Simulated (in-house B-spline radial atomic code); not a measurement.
Levels of two electrons outside the [He] 2s2 2p6 core along the 12-electron series, above the ground level 3s2 J0; labels give the leading configuration and J, and a prime marks the next level of the same label. Computed with a B-spline radial code for spherical atoms: configuration interaction with many-body perturbation theory for the core, Breit and QED.

For ions that NIST doesn't list, the configuration is carried over from the isoelectronic series.

```json
{"ion": "Fl102+", "Z": "114", "first ionisation energy (eV)": "21146.0", "excitation of 3s3p J1 (eV)": "299.51", "core correlation Breit and QED part of 3s3p J1 (eV)": "1.5017", "excitation of 3s3p J0 (eV)": "269.78", "core correlation Breit and QED part of 3s3p J0 (eV)": "4.2838", "excitation of 3p2 J1 (eV)": "3995.08", "core correlation Breit and QED part of 3p2 J1 (eV)": "-32.264", "excitation of 3s3p J2 (eV)": "3653.3", "core correlation Breit and QED part of 3s3p J2 (eV)": "-36.295"}
{"ion": "Mc103+", "Z": "115", "first ionisation energy (eV)": "?", "excitation of 3s3p J1 (eV)": "?", "core correlation Breit and QED part of 3s3p J1 (eV)": "?", "excitation of 3s3p J0 (eV)": "?", "core correlation Breit and QED part of 3s3p J0 (eV)": "?", "excitation of 3p2 J1 (eV)": "?", "core correlation Breit and QED part of 3p2 J1 (eV)": "?", "excitation of 3s3p J2 (eV)": "?", "core correlation Breit and QED part of 3s3p J2 (eV)": "?"}
{"ion": "Lv104+", "Z": "116", "first ionisation energy (eV)": "?", "excitation of 3s3p J1 (eV)": "?", "core correlation Breit and QED part of 3s3p J1 (eV)": "?", "excitation of 3s3p J0 (eV)": "?", "core correlation Breit and QED part of 3s3p J0 (eV)": "?", "excitation of 3p2 J1 (eV)": "?", "core correlation Breit and QED part of 3p2 J1 (eV)": "?", "excitation of 3s3p J2 (eV)": "?", "core correlation Breit and QED part of 3s3p J2 (eV)": "?"}
{"ion": "Ts105+", "Z": "117", "first ionisation energy (eV)": "22775.5", "excitation of 3s3p J1 (eV)": "294.16", "core correlation Breit and QED part of 3s3p J1 (eV)": "3.2703", "excitation of 3s3p J0 (eV)": "263.33", "core correlation Breit and QED part of 3s3p J0 (eV)": "6.4509", "excitation of 3p2 J1 (eV)": "4551.39", "core correlation Breit and QED part of 3p2 J1 (eV)": "-34.918", "excitation of 3s3p J2 (eV)": "4213.81", "core correlation Breit and QED part of 3s3p J2 (eV)": "-41.116"}
{"ion": "Og106+", "Z": "118", "first ionisation energy (eV)": "23345.6", "excitation of 3s3p J1 (eV)": "289.92", "core correlation Breit and QED part of 3s3p J1 (eV)": "4.003", "excitation of 3s3p J0 (eV)": "258.73", "core correlation Breit and QED part of 3s3p J0 (eV)": "7.332", "excitation of 3p2 J1 (eV)": "4753.07", "core correlation Breit and QED part of 3p2 J1 (eV)": "-35.736", "excitation of 3s3p J2 (eV)": "4419.41", "core correlation Breit and QED part of 3s3p J2 (eV)": "-42.809"}
```

Task: Fill in the row of Mc103+.

Result: first ionisation energy (eV): 21676.5; excitation of 3s3p J1 (eV): 298.96; core correlation Breit and QED part of 3s3p J1 (eV): 2.0173; excitation of 3s3p J0 (eV): 268.86; core correlation Breit and QED part of 3s3p J0 (eV): 4.9251; excitation of 3p2 J1 (eV): 4173.1; core correlation Breit and QED part of 3p2 J1 (eV): -33.195; excitation of 3s3p J2 (eV): 3831.47; core correlation Breit and QED part of 3s3p J2 (eV): -37.869.

Task: Fill in the row of Lv104+.

Result: first ionisation energy (eV): 22219.2; excitation of 3s3p J1 (eV): 297.03; core correlation Breit and QED part of 3s3p J1 (eV): 2.6104; excitation of 3s3p J0 (eV): 266.57; core correlation Breit and QED part of 3s3p J0 (eV): 5.6508; excitation of 3p2 J1 (eV): 4357.98; core correlation Breit and QED part of 3p2 J1 (eV): -34.069; excitation of 3s3p J2 (eV): 4017.88; core correlation Breit and QED part of 3s3p J2 (eV): -39.469.

Timing: 5 timed runs behind this needed 79 s to 2.2 min of wall time each (median 2 min), on one thread of Arm Neoverse N1 (where recorded). Some hosts were shared, so the times are rough.
